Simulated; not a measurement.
Results of a calculation; reference values are marked as such.
Question: Successive ionisation energies (eV) of one element, from differences of total energies of ions in their ground configurations, starting at charge 66: 7700.9, 7871.1, 8042.2, 8213.9, 8386.1, 9214.4, 9366.2, 9515.7, 9712.5, 9867.6, 10020.0, 11066.9, 11238.3, 24385, 24798, 25203, 25749, 26173, 26588, 29947, 30380, 120480. Code: a radial shooting solver on a logarithmic mesh with Libxc functionals. Model: scalar-relativistic Kohn-Sham, BLYP, spin-polarised, spherical densities, finite nucleus; open shells are filled with parallel spins first (spin-orbit coupling, left out, can overturn this in heavy ions); Fermi nuclear charge, rms radius 5.6697 fm. Which element is it?

Answer: Actinium (Z = 89). The first species listed is Ac66+ in [Ar] 3d5, the last Ac87+ in [He].

Cost: 23 timed runs behind this took 0.03 to 0.13 s of wall time each (median 0.09 s), on one thread (processor not recorded).
